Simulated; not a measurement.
Results of a calculation; reference values are marked as such.
Cf XXI, configuration [Xe] 4f14 5d10 (the NIST ground configuration). Level of theory: scalar-relativistic Kohn-Sham, LB94 model potential, spin-unpolarised, spherical densities, finite nucleus; Fermi nuclear charge, rms radius 5.84 fm (estimated from 0.836 A^(1/3) + 0.57 fm) (a radial shooting solver on a logarithmic mesh with Libxc functionals).

Normalised radial functions P(r) = r R(r), r in bohr:

r,5d,6s,5f
0.0005131,0.0000,0.0743,0.0000
0.0006788,0.0000,0.0888,0.0000
0.000891,0.0000,0.1048,0.0000
0.001179,0.0001,0.1230,0.0000
0.00156,0.0001,0.1424,0.0000
0.002048,0.0003,0.1613,0.0000
0.002709,0.0006,0.1788,0.0000
0.003585,0.0012,0.1911,0.0000
0.004705,0.0024,0.1936,0.0000
0.006225,0.0049,0.1801,0.0001
0.008237,0.0100,0.1431,0.0001
0.01081,0.0197,0.0785,0.0004
0.01431,0.0388,-0.0186,0.0010
0.01893,0.0739,-0.1361,0.0027
0.02484,0.1325,-0.2405,0.0067
0.03287,0.2276,-0.2861,0.0167
0.04349,0.3592,-0.2091,0.0395
0.05709,0.4985,0.0026,0.0857
0.07554,0.5839,0.2773,0.1751
0.09995,0.4950,0.3986,0.3217
0.1312,0.1523,0.1785,0.5092
0.1736,-0.3929,-0.3034,0.6806
0.2297,-0.7949,-0.5472,0.6948
0.3015,-0.6403,-0.1444,0.4270
0.3989,0.1535,0.5894,-0.1512
0.5278,1.0659,0.6805,-0.8217
0.6927,1.4035,-0.1710,-1.2232
0.9166,1.0449,-1.1070,-1.1511
1.213,0.4511,-1.1148,-0.6945
1.592,0.1075,-0.5148,-0.2540
2.106,0.0109,-0.1023,-0.0455
2.787,0.0004,-0.0075,-0.0033

5d: eigenvalue -544.04 eV, 2 radial nodes at r = 0.143, 0.382 bohr, <r> = 0.720 bohr, 90 % of the charge inside 1.03 bohr. 6s (empty): eigenvalue -426.36 eV, 5 radial nodes at r = 0.0136, 0.0569, 0.146, 0.318, 0.664 bohr, <r> = 1.05 bohr, 90 % of the charge inside 1.45 bohr. 5f (empty): eigenvalue -402.13 eV, 1 radial node at r = 0.374 bohr, <r> = 0.824 bohr, 90 % of the charge inside 1.20 bohr.

The run behind this took 15 s (wall time) on one thread (processor not recorded).
